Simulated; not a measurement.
Species: At. Configuration: [Hg] 6p5.

All-electron calculation, Dirac Kohn-Sham, PBE, spin-unpolarised, spherical densities, point nucleus; open shells fill j = l - 1/2 first. Program: a radial shooting solver on a logarithmic mesh with Libxc functionals.

Energy parts (hartree):
| part | energy |
|---|---|
| total | -22927.6745 |
| kinetic | 27082.0104 |
| electron-nucleus | -58354.1453 |
| Hartree | 8760.1805 |
| exchange-correlation | -415.7201 |

Orbitals (lengths in bohr, moments of r in powers of bohr):
| orbital | occ. | eigenvalue (hartree) | <r^2> | <r> |
|---|---|---|---|---|
| 1s1/2 | 2 | -3519.040 | 0.0003248 | 0.01528 |
| 2s1/2 | 2 | -637.3209 | 0.004850 | 0.06355 |
| 2p1/2 | 2 | -612.7564 | 0.003395 | 0.05196 |
| 2p3/2 | 4 | -517.1800 | 0.004571 | 0.06126 |
| 3s1/2 | 2 | -155.4573 | 0.03139 | 0.1652 |
| 3p1/2 | 2 | -144.3616 | 0.02843 | 0.1559 |
| 3p3/2 | 4 | -122.8147 | 0.03470 | 0.1728 |
| 3d3/2 | 4 | -104.8118 | 0.02633 | 0.1498 |
| 3d5/2 | 6 | -100.2828 | 0.02801 | 0.1549 |
| 4s1/2 | 2 | -36.59813 | 0.1489 | 0.3630 |
| 4p1/2 | 2 | -31.73446 | 0.1503 | 0.3632 |
| 4p3/2 | 4 | -26.35379 | 0.1803 | 0.3983 |
| 4d3/2 | 4 | -18.48855 | 0.1847 | 0.4000 |
| 4d5/2 | 6 | -17.48561 | 0.1948 | 0.4110 |
| 4f5/2 | 6 | -7.23756 | 0.2045 | 0.4149 |
| 4f7/2 | 8 | -6.99895 | 0.2102 | 0.4208 |
| 5s1/2 | 2 | -6.81488 | 0.6975 | 0.7893 |
| 5p1/2 | 2 | -5.07957 | 0.7845 | 0.8349 |
| 5p3/2 | 4 | -3.98423 | 0.9540 | 0.9207 |
| 5d3/2 | 4 | -1.52280 | 1.398 | 1.103 |
| 5d5/2 | 6 | -1.37914 | 1.495 | 1.140 |
| 6s1/2 | 2 | -0.70034 | 4.337 | 1.961 |
| 6p1/2 | 2 | -0.31999 | 6.510 | 2.382 |
| 6p3/2 | 3 | -0.21208 | 8.856 | 2.770 |

The highest occupied level is 6p3/2 at -5.771 eV. The density falls to 0.001 e/bohr^3 at r = 4.65 bohr. Summed over all electrons, <r^2> = 76.31 bohr^2, which gives a Langevin (diamagnetic) susceptibility term of -60.4 x 10^-6 cm^3/mol.

The calculation behind this needed 0.24 s on one thread (processor not recorded).
